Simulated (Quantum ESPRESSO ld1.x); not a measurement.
Input (ld1.x (Quantum ESPRESSO 7.5)):

```
 &input
    atom='Np',
    iswitch=1,
    rel=2,
    dft='PZ',
    config='1s1',
    rel_dist='average',
    verbosity='high',
    lsmall=.true.,
    prefix='ld1',
    max_out_wfc=37,
    file_charge='ld1.rho',
 /
```

Command: `OMP_NUM_THREADS=1 ld1.x < ld1.in > ld1.out`

Output:

```
     Program LD1 v.7.5 starts

     --------------------------- All-electron run ----------------------------

     dirac relativistic calculation

     atomic number is 93.00
     dft =PZ   lsd =0 sic =0 latt =0  beta=0.20 tr2=1.0E-14
     Exchange-correlation= PZ
                           (   1   1   0   0   0   0   0)
     mesh =2143 r(mesh) =  99.82319 a.u. xmin = -8.00 dx = 0.00800
     1 Ry =  13.60569312 eV, c = 137.03599908

     n l j   nl                  e(Ry)          e(Ha)          e(eV)
     Spin orbit split results
     1 0 0.5 1S 1( 1.00)   -9895.419501886   -4947.709750943-134634.0410660
     Averaged results
     1 0     1S 1( 1.00)   -9895.419501886   -4947.709750943-134634.0410660

     final scf error:  1.9E-17 reached in  10 iterations

     Etot =   -9951.058505 Ry,   -4975.529252 Ha, -135391.048265 eV

     Ekin =   13545.936513 Ry,    6772.968257 Ha,  184301.855264 eV
     Encl =  -23519.059343 Ry,  -11759.529671 Ha, -319993.103956 eV
     Eh   =      72.289509 Ry,      36.144754 Ha,     983.548873 eV
     Exc  =     -50.225184 Ry,     -25.112592 Ha,    -683.348446 eV

     normalization and overlap integrals

     s(1S/1S) =  1.000000  <r> =   0.0133  <r2> =    0.0002  r(max) =   0.0079
     LC norm =  0.86752681 + SC norm =  0.13247319 =  1.00000000

     LC charge =  0.86752681 + SC charge =  0.13247319 =  1.00000000

     ------------------------ End of All-electron run ------------------------
```

Run on one thread of a shared host, so times are rough (Intel(R) Xeon(R) Processor @ 2.60GHz): 0.3 s of CPU time, 0.76 s wall, 10 iterations on 2143 mesh points.
